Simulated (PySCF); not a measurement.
**Core-level binding energies of `C[SiH](C)c1occc1F`**

Species: C₆H₉FOSi.
Atom-mapped SMILES: `[CH3:1][SiH:2]([CH3:3])[c:4]1[o:5][cH:6][cH:7][c:8]1[F:9]`

Computed with delta-SCF UKS SCAN, pcX-2 on the ionised atom, pcseg-1 elsewhere, spin-free X2C (PySCF). Binding energies are ΔSCF values: E(core-ionised, relaxed orbitals) − E(ground state) at a fixed geometry, referred to the vacuum level.

Give the core binding energies atom by atom.

| atom(s) | bonded to | level | binding energy (eV) | 2p1/2 (eV) | above the level's lowest (eV) | count |
| --- | --- | --- | --- | --- | --- | --- |
| C1/C3 | 3 H and Si | C 1s | 289.98 | – | 0.00 | 2 |
| Si2 | 3 C and H | Si 2p3/2 | 106.27 | 106.90 | 0.00 | 1 |
| Si2 | 3 C and H | Si 1s | 1846.09 | – | 0.00 | 1 |
| C4 | O (aromatic in the SMILES), C (aromatic in the SMILES) and Si | C 1s | 290.95 | – | +0.97 | 1 |
| O5 | 2 C (aromatic in the SMILES) | O 1s | 539.89 | – | 0.00 | 1 |
| C6 | O (aromatic in the SMILES), C (aromatic in the SMILES) and H | C 1s | 291.72 | – | +1.74 | 1 |
| C7 | 2 C (aromatic in the SMILES) and H | C 1s | 290.63 | – | +0.65 | 1 |
| C8 | F and 2 C (aromatic in the SMILES) | C 1s | 292.57 | – | +2.59 | 1 |
| F9 | C | F 1s | 693.23 | – | 0.00 | 1 |

Lowest listed C 1s: C1/C3, bonded to 3 H and Si. Highest, 2.59 eV above it: C8, bonded to F and 2 C (aromatic in the SMILES). Summing the Pauling electronegativity differences to the bonded atoms, each weighted by its formal bond order, gives -1.70 for the lowest site and +1.43 for the highest; no listed site has a larger sum than the highest.

Express the binding energy of C 1s of C4 in atomic units and per mole.

290.95 eV = 10.6922 Eh = 28072 kJ/mol.

What is the C 1s shift of C4 against C6?

290.95 − 291.72 = -0.77 eV, or -74 kJ/mol.

Topologically equivalent atoms share the value of their first member; where this conformer doesn't relate them by symmetry, their own values could differ. For 2p shells one spin-free hole was relaxed; a mean-field spin–orbit operator and the ground-state splitting of the three 2p orbitals were then diagonalised within the shell. The shell's mean is (2 × 2p3/2 + 2p1/2)/3, and the degeneracies 2j + 1 give areas of 2:1. 2p1/2 minus 2p3/2 (ligand field included): Si 0.62 eV. Isolated species at its PBE0-D3(BJ)/def2-SVP geometry (one conformer only).

The values belong to the conformer `[CH3:1][SiH:2]([CH3:3])[c:4]1[o:5][cH:6][cH:7][c:8]1[F:9]`: C1–Si2–C4–O5 60°.

Run time: the PySCF run behind this (18 atoms in its input) took 4.7 min on one thread of Arm Neoverse N1, with a peak memory of 0.8 GiB. The host was shared, so the time is rough.
